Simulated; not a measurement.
Input (B2PLYP/def2-TZVPD):

Input:
```yaml
crystal:
  periodic: [false, false, false]
  atoms:
    - {symbol: Hf, position_ang: [0.00000000, 0.00000000, 0.00000000]}
    - {symbol: Br, position_ang: [0.00000000, 0.00000000, 2.52729591]}
    - {symbol: Br, position_ang: [-0.00000000, -0.00000000, -2.52729591]}
basis:
  gaussian:
    orbitals: def2-TZVPD
hamiltonian:
  xc: {name: B2PLYP}
total_charge: -1
magnetization: {spin_polarized: true, initial_magnetization: 1}
correlation: {electrons: outside_noble_gas}
```

End of the output:

```
integrals: 0.24 GiB planned
1104 factors; integrals over basis functions are off by at most 9.7e-4 eV
mean field: 1.44 GiB planned
mean field evaluation 1: about -141371.1025 eV, gradient 1.0e1 eV
mean field evaluation 2: about -141371.1718 eV, gradient 1.0e1 eV
mean field evaluation 4: about -141371.8187 eV, gradient 1.5e0 eV
mean field evaluation 8: about -141371.8459 eV, gradient 1.6e-1 eV
mean field evaluation 16: about -141371.8466 eV, gradient 4.4e-4 eV
mean field evaluation 32: about -141371.7296 eV, gradient 8.6e-1 eV
mean field -141371.84655506 eV, -5195.3195356190 hartree, gradient 7.1e-6 eV, S^2 0.760225; 6 other end points of the search recorded, 0 dependent functions left out
32 core orbitals not correlated
reference -141371.84668677 eV, -5195.3195404595 hartree; 10, 9 occupied and 115, 116 virtual orbitals, 1104 factors
second order -13.77934255 eV of doubles, -0.00000000 eV of singles
Total energy: -141375.56710926 eV, -5195.4562634641 hartree
```

This state (charge -1, doublet) is run at the relaxed geometry of the species with charge 0 and multiplicity 3.
